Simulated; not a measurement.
All-electron atom: Tb in [Xe] 4f9 6s1 7f1 (not the ground configuration). Calculated with a radial shooting solver on a logarithmic mesh with Libxc functionals: scalar-relativistic Kohn-Sham, r2SCAN, spin-polarised, spherical densities, finite nucleus; open shells are filled with parallel spins first (spin-orbit coupling, left out, can overturn this in heavy ions); meta-GGA in the generalised Kohn-Sham scheme; Fermi nuclear charge, rms radius 5.06 fm.

Unscreened Slater integrals over Kohn-Sham orbitals (hartree). They are taken over the spin-up orbitals.

F0(7f,7f): 0.019591
F2(7f,7f): 0.010044
F4(7f,7f): 0.0071272
F6(7f,7f): 0.0056083
F0(7f,6s): 0.029653
G3(7f,6s): 0.00054350
F0(7f,4f): 0.029754
F2(7f,4f): 0.00019878
F4(7f,4f): 3.3748e-05
F6(7f,4f): 1.8436e-05
G0(7f,4f): 4.1491e-05
G2(7f,4f): 3.1880e-05
G4(7f,4f): 2.1244e-05
G6(7f,4f): 1.5540e-05
F0(7f,5p): 0.029729
F2(7f,5p): 0.00045777
G2(7f,5p): 1.5798e-05
G4(7f,5p): 1.2169e-05
F0(6s,6s): 0.23946
F0(6s,4f): 0.30965
G3(6s,4f): 0.011255
F0(6s,5p): 0.29686
G1(6s,5p): 0.021994
F0(4f,4f): 1.0771
F2(4f,4f): 0.49879
F4(4f,4f): 0.31053
F6(4f,4f): 0.22275
F0(4f,5p): 0.69180
F2(4f,5p): 0.24061
G2(4f,5p): 0.13253
G4(4f,5p): 0.10028
F0(5p,5p): 0.58033
F2(5p,5p): 0.31133

Derived for the open shells (J is the average intra-shell exchange parameter used in DFT+U). 4f: F4/F2 = 0.623, F6/F2 = 0.447, J = (286 F2 + 195 F4 + 250 F6)/6435 = 0.04023 hartree. 7f: F4/F2 = 0.710, F6/F2 = 0.558, J = (286 F2 + 195 F4 + 250 F6)/6435 = 0.0008802 hartree.

Timing: the calculation behind this took 0.51 s of wall time on one thread (processor not recorded).
